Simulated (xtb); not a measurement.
xtb input (GFN2-xTB):

```bash
xtb mol.xyz --gfn 2 --sp --chrg 0 --uhf 0
```
mol.xyz:
```
3

Cl    -1.40250737    -0.20014729     0.02098688
C     -0.03054783     0.84410807     0.00883340
Cl     1.41328896    -0.09777321    -0.02410455
```

End of the output:

```
         :::::::::::::::::::::::::::::::::::::::::::::::::::::
         ::                     SUMMARY                     ::
         :::::::::::::::::::::::::::::::::::::::::::::::::::::
         :: total energy             -11.135393304505 Eh    ::
         :: gradient norm              0.043818344052 Eh/a0 ::
         :: HOMO-LUMO gap              1.871000565573 eV    ::
         ::.................................................::
         :: SCC energy               -11.147165435321 Eh    ::
         :: -> isotropic ES           -0.005635821784 Eh    ::
         :: -> anisotropic ES         -0.000782353534 Eh    ::
         :: -> anisotropic XC          0.000031472138 Eh    ::
         :: -> dispersion             -0.001718201370 Eh    ::
         :: repulsion energy           0.011772130816 Eh    ::
         :: add. restraining           0.000000000000 Eh    ::
         :: total charge               0.000000000000 e     ::
         :::::::::::::::::::::::::::::::::::::::::::::::::::::

           -------------------------------------------------
          |                Property Printout                |
           -------------------------------------------------

    * Orbital Energies and Occupations

         #    Occupation            Energy/Eh            Energy/eV
      -------------------------------------------------------------
         1        2.0000           -1.0888435             -29.6289
         2        2.0000           -1.0834240             -29.4815
         3        2.0000           -0.6223173             -16.9341
         4        2.0000           -0.5376152             -14.6293
         5        2.0000           -0.5084660             -13.8361
         6        2.0000           -0.5073607             -13.8060
         7        2.0000           -0.4649706             -12.6525
         8        2.0000           -0.4503625             -12.2550
         9        2.0000           -0.4206718             -11.4471 (HOMO)
        10                         -0.3519138              -9.5761 (LUMO)
        11                         -0.1756049              -4.7785
Note: The following floating-point exceptions are signalling: IEEE_UNDERFLOW_FLAG IEEE_DENORMAL
normal termination of xtb
        12                         -0.1420738              -3.8660
        13                         -0.0203967              -0.5550
        14                         -0.0201322              -0.5478
        15                         -0.0201295              -0.5478
        16                         -0.0195904              -0.5331
        17                         -0.0195342              -0.5316
        18                         -0.0171352              -0.4663
        19                         -0.0114055              -0.3104
        20                          0.0012254               0.0333
       ...                                ...                  ...
        22                          0.1678298               4.5669
      -------------------------------------------------------------
                  HL-Gap            0.0687580 Eh            1.8710 eV
             Fermi-level           -0.3862928 Eh          -10.5116 eV

     #   Z          covCN         q      C6AA      α(0)
     1  17 Cl       1.124     0.008    98.980    15.221
     2   6 C        1.782    -0.016    31.661     9.095
     3  17 Cl       1.124     0.008    98.980    15.221

 Mol. C6AA /au·bohr⁶  :        651.325984
 Mol. C8AA /au·bohr⁸  :      25207.313885
 Mol. α(0) /au        :         39.537247

Wiberg/Mayer (AO) data.
largest (>0.10) Wiberg bond orders for each atom

 ---------------------------------------------------------------------------
     #   Z sym  total        # sym  WBO       # sym  WBO       # sym  WBO
 ---------------------------------------------------------------------------
     1  17 Cl   1.489 --     2 C    1.361     3 Cl   0.128
     2   6 C    2.723 --     3 Cl   1.361     1 Cl   1.361
     3  17 Cl   1.489 --     2 C    1.361     1 Cl   0.128
 ---------------------------------------------------------------------------

Topologies differ in total number of bonds
Writing topology from bond orders to xtbtopo.mol

molecular dipole:
                 x           y           z       tot (Debye)
 q only:        0.001      -0.031      -0.000
   full:        0.022      -0.617      -0.006       1.570
molecular quadrupole (traceless):
                xx          xy          yy          xz          yz          zz
 q only:        0.135       0.008      -0.098      -0.003      -0.001      -0.038
  q+dip:        1.958       0.149      -2.148      -0.027      -0.026       0.190
   full:        1.955       0.179      -2.971      -0.014      -0.042       1.017

           -------------------------------------------------
          | TOTAL ENERGY              -11.135393304505 Eh   |
          | GRADIENT NORM               0.043818344052 Eh/α |
          | HOMO-LUMO GAP               1.871000565573 eV   |
           -------------------------------------------------

------------------------------------------------------------------------
------------------------------------------------------------------------
 total:
 SCF:
```
